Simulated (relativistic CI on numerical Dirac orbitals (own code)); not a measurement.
## Electric-dipole lines of Cn⁶⁵⁺

Calculated at this level of theory: Dirac-Coulomb-Breit CI, KLI orbitals optimised for each configuration, model QED, unscaled Slater integrals (own radial code, finite nucleus).

CI space (outside the closed core [Ar] 3d10): 4s2.4p6.4d10.4f, 4s2.4p6.4d9.4f2, 4s2.4p5.4d10.4f2, 4s2.4p6.4d10.5s, 4s2.4p6.4d10.5p, 4s.4p6.4d10.4f2, 4s2.4p6.4d9.4f.5s, 4s2.4p6.4d10.5d, 4s2.4p6.4d9.4f.5p, 4s2.4p6.4d10.5f, 4s2.4p6.4d10.5g, 4s2.4p5.4d10.4f.5s, 4s2.4p6.4d10.6s, 4s2.4p6.4d9.4f.5f, 4s2.4p6.4d10.6p, 4s2.4p6.4d10.6d, 4s2.4p6.4d10.6f, 4s.4p6.4d10.5s2, 4s2.4p6.4d10.7s, 4s2.4p6.4d10.7d, 4s.4p6.4d10.4f.5p, 4s2.4p6.4d10.8s. Double excitations out of closed p, d and f shells are left out; levels of such configurations are missing from the list, as are those of other unlisted configurations, and high levels can miss mixing partners.

| λ vac (Å) | Lower | Upper | A (s⁻¹) | log gf | S velocity/length |
| --- | --- | --- | --- | --- | --- |
| 6.5377 | 4s2.4p6.4d10.4f 2F°_5/2 [1] | 4s2.4p6.4d10.5g 2G_7/2 [354] | 1.35e+14 | 0.84 | 0.91 |
| 6.6768 | 4s2.4p6.4d10.4f 2F°_7/2 [2] | 4s2.4p6.4d10.5g 2G_9/2 [355] | 1.38e+14 | 0.97 | 0.91 |
| 7.1385 | 4s2.4p6.4d10.4f 2F°_7/2 [2] | 4s2.4p5.4d10.4f.5s 2D_5/2 [301] | 1.82e+13 | -0.08 | 0.89 |
| 7.1407 | 4s2.4p6.4d10.4f 2F°_7/2 [2] | 4s2.4p5.4d10.4f.5s 2F_7/2 [300] | 2.09e+13 | 0.11 | 0.89 |
| 7.1511 | 4s2.4p6.4d10.4f 2F°_5/2 [1] | 4s2.4p5.4d10.4f.5s 2F_5/2 [279] | 2.29e+13 | 0.02 | 0.89 |
| 7.1586 | 4s2.4p6.4d10.4f 2F°_5/2 [1] | 4s2.4p5.4d10.4f.5s 2F_7/2 [278] | 1.15e+13 | -0.15 | 0.90 |
| 7.1801 | 4s2.4p6.4d10.4f 2F°_5/2 [1] | 4s2.4p5.4d10.4f.5s 2G_7/2 [269] | 1.15e+13 | -0.15 | 0.91 |
| 7.1886 | 4s2.4p6.4d10.4f 2F°_7/2 [2] | 4s2.4p5.4d10.4f.5s 2G_9/2 [293] | 1.42e+13 | 0.04 | 0.91 |
| 7.3583 | 4s2.4p6.4d10.4f 2F°_7/2 [2] | 4s2.4p6.4d9.4f.5p 2F_7/2 [276] | 2.54e+13 | 0.22 | 0.98 |
| 7.3595 | 4s2.4p6.4d10.4f 2F°_5/2 [1] | 4s2.4p6.4d9.4f.5p 2F_5/2 [251] | 2.72e+13 | 0.12 | 0.98 |
| 7.3816 | 4s2.4p6.4d10.4f 2F°_5/2 [1] | 4s2.4p6.4d9.4f.5p 2G_7/2 [243] | 2.99e+13 | 0.29 | 0.99 |
| 7.3913 | 4s2.4p6.4d10.4f 2F°_7/2 [2] | 4s2.4p6.4d9.4f.5p 2G_9/2 [264] | 2.01e+13 | 0.22 | 0.99 |
| 8.3563 | 4s2.4p6.4d10.4f 2F°_5/2 [1] | 4s2.4p6.4d9.4f.5p 2F_5/2 [226] | 1.69e+13 | 0.03 | 0.92 |
| 8.3741 | 4s2.4p6.4d10.4f 2F°_7/2 [2] | 4s2.4p6.4d9.4f.5p 2F_7/2 [236] | 2.15e+13 | 0.26 | 0.92 |
| 8.3857 | 4s2.4p6.4d10.4f 2F°_7/2 [2] | 4s2.4p6.4d9.4f.5p 2H_9/2 [235] | 8.89e+12 | -0.03 | 0.93 |
| 8.3951 | 4s2.4p6.4d10.4f 2F°_7/2 [2] | 4s2.4p6.4d9.4f.5p 2D_5/2 [234] | 1.35e+13 | -0.07 | 0.93 |
| 8.4215 | 4s2.4p6.4d10.4f 2F°_7/2 [2] | 4s2.4p6.4d9.4f.5p 2G_9/2 [230] | 1.20e+13 | 0.11 | 0.93 |
| 8.4297 | 4s2.4p6.4d10.4f 2F°_5/2 [1] | 4s2.4p6.4d9.4f.5p 2G_7/2 [222] | 1.57e+13 | 0.13 | 0.93 |
| 10.068 | 4s2.4p6.4d9.4f2 2L_15/2 [82] | 4s2.4p5.4d10.4f2 2K°_13/2 [310] | 3.59e+13 | 0.88 | 0.96 |
| 20.598 | 4s2.4p6.4d10.4f 2F°_5/2 [1] | 4s2.4p6.4d9.4f2 2F_5/2 [87] | 1.65e+13 | 0.80 | 0.73 |
| 20.635 | 4s2.4p6.4d10.4f 2F°_7/2 [2] | 4s2.4p6.4d9.4f2 2D_5/2 [106] | 2.40e+12 | -0.04 | 0.72 |
| 20.684 | 4s2.4p6.4d10.4f 2F°_5/2 [1] | 4s2.4p6.4d9.4f2 2D_3/2 [86] | 7.60e+12 | 0.29 | 0.72 |
| 20.720 | 4s2.4p6.4d10.4f 2F°_7/2 [2] | 4s2.4p6.4d9.4f2 2D_5/2 [105] | 1.24e+13 | 0.68 | 0.72 |
| 20.769 | 4s2.4p6.4d10.4f 2F°_5/2 [1] | 4s2.4p6.4d9.4f2 2D_3/2 [85] | 6.66e+12 | 0.24 | 0.72 |
| 20.811 | 4s2.4p6.4d10.4f 2F°_7/2 [2] | 4s2.4p6.4d9.4f2 2F_7/2 [102] | 1.55e+13 | 0.91 | 0.73 |
| 21.035 | 4s2.4p6.4d10.4f 2F°_7/2 [2] | 4s2.4p6.4d9.4f2 2G_9/2 [99] | 1.01e+13 | 0.83 | 0.73 |
| 21.616 | 4s2.4p6.4d10.4f 2F°_5/2 [1] | 4s2.4p6.4d9.4f2 2G_7/2 [71] | 6.69e+12 | 0.57 | 0.72 |
| 23.974 | 4s2.4p6.4d9.4f2 2L_17/2 [23] | 4s2.4p5.4d10.4f2 2K°_15/2 [129] | 3.90e+12 | 0.73 | 0.89 |
| 24.012 | 4s2.4p6.4d9.4f2 4I_13/2 [25] | 4s2.4p5.4d10.4f2 4H°_11/2 [128] | 2.94e+12 | 0.48 | 0.89 |
| 24.023 | 4s2.4p6.4d9.4f2 2K_13/2 [6] | 4s2.4p5.4d10.4f2 2I°_11/2 [113] | 4.02e+12 | 0.62 | 0.90 |
| 24.030 | 4s2.4p6.4d9.4f2 4G_7/2 [5] | 4s2.4p5.4d10.4f2 4G°_7/2 [112] | 1.68e+12 | 0.07 | 0.92 |
| 24.037 | 4s2.4p6.4d9.4f2 4K_17/2 [47] | 4s2.4p5.4d10.4f2 4I°_15/2 [144] | 3.87e+12 | 0.73 | 0.90 |
| 24.040 | 4s2.4p6.4d9.4f2 4K_15/2 [16] | 4s2.4p5.4d10.4f2 4I°_13/2 [123] | 3.93e+12 | 0.68 | 0.90 |
| 24.084 | 4s2.4p6.4d9.4f2 4I_11/2 [8] | 4s2.4p5.4d10.4f2 4H°_9/2 [115] | 2.93e+12 | 0.41 | 0.90 |
| 24.094 | 4s2.4p6.4d9.4f2 4H_13/2 [21] | 4s2.4p5.4d10.4f2 4G°_11/2 [125] | 3.63e+12 | 0.58 | 0.90 |
| 24.116 | 4s2.4p6.4d9.4f2 4F_5/2 [3] | 4s2.4p5.4d10.4f2 4G°_5/2 [111] | 1.71e+12 | -0.05 | 0.91 |
| 24.152 | 4s2.4p6.4d9.4f2 4F_3/2 [4] | 4s2.4p5.4d10.4f2 4G°_5/2 [111] | 1.91e+12 | 0.00 | 0.90 |
| 24.157 | 4s2.4p6.4d9.4f2 2H_9/2 [13] | 4s2.4p5.4d10.4f2 2G°_7/2 [118] | 3.66e+12 | 0.41 | 0.91 |
| 24.250 | 4s2.4p6.4d9.4f2 4H_9/2 [7] | 4s2.4p5.4d10.4f2 4G°_7/2 [112] | 2.18e+12 | 0.19 | 0.90 |
| 25.948 | 4s2.4p6.4d10.4f 2F°_5/2 [1] | 4s2.4p6.4d9.4f2 2G_7/2 [46] | 3.04e+12 | 0.39 | 0.68 |
| 25.984 | 4s2.4p6.4d10.4f 2F°_5/2 [1] | 4s2.4p6.4d9.4f2 2D_3/2 [45] | 2.42e+12 | -0.01 | 0.66 |
| 26.039 | 4s2.4p6.4d10.4f 2F°_7/2 [2] | 4s2.4p6.4d9.4f2 2D_5/2 [64] | 1.59e+12 | -0.01 | 0.67 |
| 26.291 | 4s2.4p6.4d10.4f 2F°_7/2 [2] | 4s2.4p6.4d9.4f2 2F_7/2 [62] | 2.23e+12 | 0.27 | 0.67 |
| 26.522 | 4s2.4p6.4d10.4f 2F°_5/2 [1] | 4s2.4p6.4d9.4f2 4G_5/2 [44] | 1.77e+12 | 0.05 | 0.67 |
| 26.683 | 4s2.4p6.4d10.4f 2F°_7/2 [2] | 4s2.4p6.4d9.4f2 2H_9/2 [61] | 1.31e+12 | 0.15 | 0.67 |

Terms are leading LS components. Brackets give the number of a level in order of energy, since labels repeat. The list gives strong lines, with weight on those to low levels, among the lowest 400 of 647 levels, so that lines to higher ones, which can be the strongest, are missing. Levels whose partners in the same complex of configurations lie outside the list can be far off, and so can their lines. Rates are taken at the computed energies, electric ones in the length gauge. A velocity-to-length ratio far from 1 marks an uncertain rate.

At this charge energies of transitions that change n are usually good to better than 1 %, and those within a shell (Δn = 0) to a few per cent.

LS names give the leading component of a level, which can be under half, so a name can repeat, a term be missing and a line seem to break the LS rules.

Run time: the run behind this took 2.1 s of wall time on one thread of Arm Neoverse V1. The host was shared with other jobs, which can slow a run.
